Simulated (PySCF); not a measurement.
$^{29}$Si chemical shifts

Level of theory: shieldings: GIAO PBE0/pcSseg-1, GFN2-xTB geometry, in PySCF 2.14 (relativity neglected, rapidly exchanging positions averaged, one conformer, gas phase).

Shieldings were converted by a linear fit to measured shifts: $^{29}$Si: δ = 279.94 − 0.822σ (rms 8.9 ppm, 72 shifts, 25.8 ppm with the 6 outliers that the fit left out vs TMS, solution or neat liquid). Occasional misses reach two or three times the rms, and more in compound classes unlike the fitted ones.

Q: Give the $^{29}$Si shifts of `FC(F)[Si@@H]1C[C@H]1[SiH](Cl)Cl`, `CC#C[Si@@H]1C[SiH2][C@H](C#N)C1`, `C=CCCC#C[SiH2][SiH2]C#N`, `C#C[SiH2]C#C[SiH2][C@@H]1C[C@@H]1N`, `CC1=C[Si@H](CC#N)C=C[SiH2]1`, `CC1=C[SiH2]CC=C[Si@H]1C#N`.

A: 
| compound | environment | δ (ppm) |
| --- | --- | --- |
| [F:1][CH:2]([F:3])[Si@@H:4]1[CH2:5][C@H:6]1[SiH:7]([Cl:8])[Cl:9] | Si7: silicon bonded to C, 2 Cl, H | 2.7 |
| [F:1][CH:2]([F:3])[Si@@H:4]1[CH2:5][C@H:6]1[SiH:7]([Cl:8])[Cl:9] | Si4: silicon bonded to 3 C, H, in a 3-membered ring | -100.5 |
| [CH3:1][C:2]#[C:3][Si@@H:4]1[CH2:5][SiH2:6][C@H:7]([C:8]#[N:9])[CH2:10]1 | Si6: silicon bonded to 2 C, 2 H, in a 5-membered ring | -22.8 |
| [CH3:1][C:2]#[C:3][Si@@H:4]1[CH2:5][SiH2:6][C@H:7]([C:8]#[N:9])[CH2:10]1 | Si4: silicon bonded to 3 C, H, in a 5-membered ring | -30.2 |
| [CH2:1]=[CH:2][CH2:3][CH2:4][C:5]#[C:6][SiH2:7][SiH2:8][C:9]#[N:10] | Si7: silicon bonded to C, Si, 2 H | -89.8 |
| [CH2:1]=[CH:2][CH2:3][CH2:4][C:5]#[C:6][SiH2:7][SiH2:8][C:9]#[N:10] | Si8: silicon bonded to C, Si, 2 H | -90.9 |
| [CH:1]#[C:2][SiH2:3][C:4]#[C:5][SiH2:6][C@@H:7]1[CH2:8][C@@H:9]1[NH2:10] | Si6: silicon bonded to 2 C, 2 H | -57.6 |
| [CH:1]#[C:2][SiH2:3][C:4]#[C:5][SiH2:6][C@@H:7]1[CH2:8][C@@H:9]1[NH2:10] | Si3: silicon bonded to 2 C, 2 H | -84.7 |
| [CH3:1][C:2]1=[CH:3][Si@H:4]([CH2:5][C:6]#[N:7])[CH:8]=[CH:9][SiH2:10]1 | Si4: silicon bonded to 3 C, H, in a 6-membered ring | -45.2 |
| [CH3:1][C:2]1=[CH:3][Si@H:4]([CH2:5][C:6]#[N:7])[CH:8]=[CH:9][SiH2:10]1 | Si10: silicon bonded to 2 C, 2 H, in a 6-membered ring | -66.0 |
| [CH3:1][C:2]1=[CH:3][SiH2:4][CH2:5][CH:6]=[CH:7][Si@H:8]1[C:9]#[N:10] | Si8: silicon bonded to 3 C, H, in a 7-membered ring | -58.0 |
| [CH3:1][C:2]1=[CH:3][SiH2:4][CH2:5][CH:6]=[CH:7][Si@H:8]1[C:9]#[N:10] | Si4: silicon bonded to 2 C, 2 H, in a 7-membered ring | -61.8 |

Q: Match the shifts -6.1, -15.2, -30.4, -53.1, -73.9 ppm to `C[C@@H]1[SiH2]C[C@@H]1C(Cl)Cl`, `Cc1oc(C(F)(F)F)pc1[SiH3]`, `CC(C)[C@@H]1C[C@]1([SiH3])C(=O)F`, `C=CC(=O)[Si@@H](F)C(C)(C)C`, `C[SiH](C)n1ncc(F)n1`.

A: -6.1: C[SiH](C)n1ncc(F)n1 (silicon bonded to 2 C, N, H); -15.2: C=CC(=O)[Si@@H](F)C(C)(C)C (silicon bonded to 2 C, F, H); -30.4: C[C@@H]1[SiH2]C[C@@H]1C(Cl)Cl (silicon bonded to 2 C, 2 H, in a 4-membered ring); -53.1: CC(C)[C@@H]1C[C@]1([SiH3])C(=O)F (silicon bonded to C, 3 H); -73.9: Cc1oc(C(F)(F)F)pc1[SiH3] (silicon bonded to C, 3 H).

Run times: 11 timed runs behind this (PBE0/pcSseg-1 NMR shielding; inputs of 15 to 23 atoms) needed 35 s to 2.5 min of wall time each (median 64 s), on one thread of various Arm Neoverse and Intel Xeon processors (where recorded). Some hosts were shared with other jobs.
